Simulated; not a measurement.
`C#Cc1ccc(C#Cc2ccccc2)cc1`. Total charge 0; singlet. Geometry PBE-D4/def2-SVP.

```csv
atom,x (Å),y (Å),z (Å)
C1,3.987,-4.698,3.117
C2,3.279,-3.863,2.563
C3,2.455,-2.892,1.919
C4,2.512,-2.711,0.513
C5,1.707,-1.763,-0.116
C6,0.814,-0.956,0.635
C7,-0.010,0.014,-0.009
C8,-0.722,0.852,-0.565
C9,-1.548,1.823,-1.210
C10,-2.841,1.476,-1.676
C11,-3.646,2.432,-2.306
C12,-3.181,3.745,-2.486
C13,-1.901,4.100,-2.028
C14,-1.088,3.152,-1.397
C15,0.757,-1.137,2.041
C16,1.563,-2.086,2.671
H17,4.610,-5.433,3.606
H18,3.202,-3.332,-0.077
H19,1.757,-1.630,-1.207
H20,-3.202,0.447,-1.533
H21,-4.649,2.149,-2.662
H22,-3.817,4.493,-2.982
H23,-1.532,5.127,-2.167
H24,-0.085,3.425,-1.037
H25,0.068,-0.517,2.632
H26,1.513,-2.218,3.761
```

Single mean-field runs in def2-TZVP are fitted with def2-universal-jkfit. The restricted singlet is unstable towards broken spin symmetry in Hartree–Fock (as tested in another run); at HF/6-31G this wasn't settled.

Task: Estimate the orbital energies around the gap (eV) with HF/6-31G, PBE-D4/def2-SVP, BLYP-D4/def2-TZVP, B97M-V/def2-TZVP, PBE0-D4/def2-TZVP.

Result: 
```
orbital  HF/6-31G  PBE-D4/def2-SVP  BLYP-D4/def2-TZVP  B97M-V/def2-TZVP  PBE0-D4/def2-TZVP
 HOMO−5    -10.67            -6.82              -6.71             -7.10              -8.10
 HOMO−4    -10.55            -6.73              -6.65             -7.04              -8.07
 HOMO−3     -9.49            -6.60              -6.46             -6.80              -7.68
 HOMO−2     -9.32            -6.47              -6.33             -6.66              -7.53
 HOMO−1     -8.49            -5.76              -5.63             -5.94              -6.77
   HOMO     -8.13            -5.56              -5.43             -5.72              -6.53
   LUMO      2.10            -2.32              -2.23             -2.20              -1.67
 LUMO+1      2.79            -1.88              -1.80             -1.74              -1.15
 LUMO+2      3.63            -1.38              -1.36             -1.26              -0.60
 LUMO+3      3.70            -1.28              -1.26             -1.16              -0.50
 LUMO+4      5.71             0.07              -0.01              0.23               0.90
 LUMO+5      5.91             0.14               0.16              0.41               1.11
```

Cost: 5 timed runs behind this (inputs of 26 atoms) needed 1.6 to 6 s of wall time each (median 3.7 s), on one NVIDIA H100 GPU, with 2 threads of AMD EPYC 7R13. Among them: PBE-D4/def2-SVP single point, 3.3 s; PBE0-D4/def2-TZVP single point, 3.7 s; BLYP-D4/def2-TZVP single point, 4.2 s; B97M-V/def2-TZVP single point, 6 s. Launch command: `dft run in.yaml --threads 2 --pin off --events-out ev --progress --plain --max-ram 22528MiB --backend cuda --devices 0, --max-vram 18GiB`. Each time covers all that its run computed. The hosts and some GPUs were shared, and the program was a development build.
